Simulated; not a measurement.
Values are calculated unless marked as measured or tabulated.
Md70+, configuration [Ar] 3d10 4s2 4p1. Code: a radial shooting solver on a logarithmic mesh with Libxc functionals. Model: Dirac Kohn-Sham, exchange-only PBE, spin-unpolarised, spherical densities, finite nucleus; open shells fill j = l - 1/2 first; Fermi nuclear charge, rms radius 5.89 fm (estimated from 0.836 A^(1/3) + 0.57 fm).

Unscreened Slater integrals over Kohn-Sham orbitals (hartree). Large and small components are both included. Empty in this configuration: 4p3/2.

integral,value
"F0(4p1/2,4p1/2)",3.7115
"F0(4p1/2,4s1/2)",3.6601
"G1(4p1/2,4s1/2)",2.3825
"F0(4p1/2,3d5/2)",4.5860
"G3(4p1/2,3d5/2)",0.48665
"F0(4p1/2,3d3/2)",4.6344
"G1(4p1/2,3d3/2)",0.47619
"F0(4p1/2,4p3/2)",3.5009
"G2(4p1/2,4p3/2)",1.6335
"F0(4s1/2,4s1/2)",3.6157
"F0(4s1/2,3d5/2)",4.4773
"G2(4s1/2,3d5/2)",0.45961
"F0(4s1/2,3d3/2)",4.5202
"G2(4s1/2,3d3/2)",0.44691
"F0(4s1/2,4p3/2)",3.4626
"G1(4s1/2,4p3/2)",2.2166
"F0(3d5/2,3d5/2)",7.4441
"F2(3d5/2,3d5/2)",3.8386
"F4(3d5/2,3d5/2)",2.4807
"F0(3d5/2,3d3/2)",7.6113
"F2(3d5/2,3d3/2)",3.8860
"G2(3d5/2,3d3/2)",3.7398
"G4(3d5/2,3d3/2)",2.4146
"F0(3d5/2,4p3/2)",4.2158
"F2(3d5/2,4p3/2)",1.2590
"G1(3d5/2,4p3/2)",0.39866
"G3(3d5/2,4p3/2)",0.40972
"F0(3d3/2,3d3/2)",7.7958
"F2(3d3/2,3d3/2)",3.9534
"F0(3d3/2,4p3/2)",4.2564
"F2(3d3/2,4p3/2)",1.2245
"G1(3d3/2,4p3/2)",0.39726
"G3(3d3/2,4p3/2)",0.39755
"F0(4p3/2,4p3/2)",3.3357
"F2(4p3/2,4p3/2)",1.7043

Time and hardware: the run behind this took 0.12 s (wall time) on one thread (processor not recorded).
